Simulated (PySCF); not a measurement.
Geometry (Å), X unknown:
```csv
atom,x,y,z
X1,0.00,0.00,0.00
N2,0.02,-0.02,2.14
N3,0.03,-0.02,3.25
C4,0.00,0.01,-2.02
O5,0.00,0.02,-3.17
N6,2.14,0.00,0.06
N7,3.25,0.00,0.08
C8,-2.02,-0.01,-0.03
O9,-3.16,-0.01,-0.06
C10,-0.04,2.06,-0.02
O11,-0.09,3.20,-0.06
C12,-0.03,-2.07,-0.04
O13,-0.07,-3.21,-0.10
```

Total charge 0, multiplicity 1, PBE0-D3(BJ)/def2-SVP geometry.

GIAO shieldings of the other atoms, PBE0, x2c-TZVPall-2c with free s on X and pcSseg-1 elsewhere, two-component X2C with screened spin–orbit coupling, gas phase (PySCF).

```
  atoms  spin-free (ppm)  with spin–orbit (ppm)
  O5/O9            -78.8                  -79.3
O11/O13            -77.7                  -79.0
  N2/N6            -75.5                  -58.5
  N3/N7           -122.4                 -122.8
  C4/C8            -31.1                  -22.5
C10/C12            -25.2                  -21.1
```

The difference holds spin–orbit coupling.

Q: What is X, and roughly what is its own shielding with spin–orbit coupling?

A: X is tungsten (W); σ = 7480 ppm at X1. The compound is cis-W(N2)2(CO)4 (N#[N]->[W](<-[C-]#[O+])(<-[C-]#[O+])(<-[C-]#[O+])(<-[C-]#[O+])<-[N]#N, C4N4O4W).

Timing: of two timed runs behind this (inputs of 13 atoms), the shorter took 4.5 min of wall time and the longer 18 min, on one thread of Arm Neoverse V1. The hosts were shared, so the times are rough.
